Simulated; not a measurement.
Q: Neutral copernicium, 112 electrons, occupied as [Rn] 5f14 6d10 7s1 7d1 (a chosen configuration; the ground configuration is not known). Method: scalar-relativistic Kohn-Sham, LDA (Slater exchange, Perdew-Zunger correlation), spin-polarised, spherical densities, finite nucleus; open shells are filled with parallel spins first (spin-orbit coupling, left out, can overturn this in heavy ions); Fermi nuclear charge, rms radius 6.07 fm (estimated from 0.836 A^(1/3) + 0.57 fm); computed with a radial shooting solver on a logarithmic mesh with Libxc functionals. Some entries of the table are withheld. Estimate them.

| orbital | occ. | eigenvalue (hartree) | <r^2> (bohr^2) |
|---|---|---|---|
| 1s up | 1 | -7056.406 | 0.0001408 |
| 1s down | 1 | -7056.405 | 0.0001408 |
| 2s up | 1 | -1436.428 | 0.002047 |
| 2s down | 1 | -1436.427 | 0.002047 |
| 2p up | 3 | -1080.008 | 0.002131 |
| 2p down | 3 | -1080.008 | 0.002131 |
| 3s up | 1 | -384.8719 | 0.01333 |
| 3s down | 1 | -384.8716 | 0.01333 |
| 3p up | 3 | -289.7947 | 0.01601 |
| 3p down | 3 | -289.7943 | 0.01601 |
| 3d up | 5 | -231.9252 | 0.01369 |
| 3d down | 5 | -231.9248 | 0.01369 |
| 4s up | 1 | -109.8142 | 0.05955 |
| 4s down | 1 | -109.8138 | 0.05955 |
| 4p up | 3 | -79.04822 | 0.07552 |
| 4p down | 3 | -79.04769 | 0.07552 |
| 4d up | 5 | -57.04738 | 0.08148 |
| 4d down | 5 | -57.04683 | 0.08148 |
| 4f up | 7 | -36.60224 | 0.07364 |
| 4f down | 7 | -36.60171 | 0.07364 |
| 5s up | 1 | -28.49058 | 0.2293 |
| 5s down | 1 | -28.48981 | 0.2293 |
| 5p up | 3 | -18.22269 | 0.3087 |
| 5p down | 3 | -18.22176 | 0.3087 |
| 5d up | 5 | -10.21497 | 0.3971 |
| 5d down | 5 | -10.21379 | 0.3971 |
| 6s up | 1 | -5.23279 | 0.9569 |
| 6s down | 1 | -5.23083 | 0.9564 |
| 5f up | 7 | -2.90184 | 0.5859 |
| 5f down | 7 | -2.90031 | 0.5856 |
| 6p up | 3 | (1) | 1.523 |
| 6p down | 3 | (2) | 1.518 |
| 7s up | 1 | -0.55756 | 6.199 |
| 7s down | 0 | -0.53769 | 6.210 |
| 6d up | 5 | -0.53266 | (3) |
| 6d down | 5 | -0.51996 | (4) |
| 7d up | 1 | -0.02878 | (5) |
| 7d down | 0 | -0.01693 | (6) |

A: 
(1) 6p up eigenvalue (hartree): -2.49139
(2) 6p down eigenvalue (hartree): -2.48720
(3) 6d up <r^2> (bohr^2): 3.396
(4) 6d down <r^2> (bohr^2): 3.362
(5) 7d up <r^2> (bohr^2): 111.6
(6) 7d down <r^2> (bohr^2): 145.1

Run time: the calculation behind this took 0.5 s on one thread (processor not recorded).
